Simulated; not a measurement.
Caution: the highest occupied level lies above zero, a sign of self-interaction error and of too few diffuse functions. This triplet is an excited state, 0.57 eV above the relaxed singlet at the level frozen-core CCSD(T)/aug-cc-pVTZ.

Species: CH₂AlO, SMILES `O=[CH][AlH-]` (excited triplet) (charge -1, multiplicity 3).

Question: Give a relaxed geometry from B3LYP-D3(BJ)/def2-TZVPD.

Answer: This is not unique; one that fits is the end point of this relaxation, one of several conformers (outside a Z-matrix the atoms follow the SMILES, hydrogens last).
Z-matrix (Å, degrees):
```
C
O 1 1.2396
H 1 1.1375 2 116.45
Al 1 1.9819 3 107.87 2 -180.00
H 4 1.6367 1 110.56 3 0.00
```
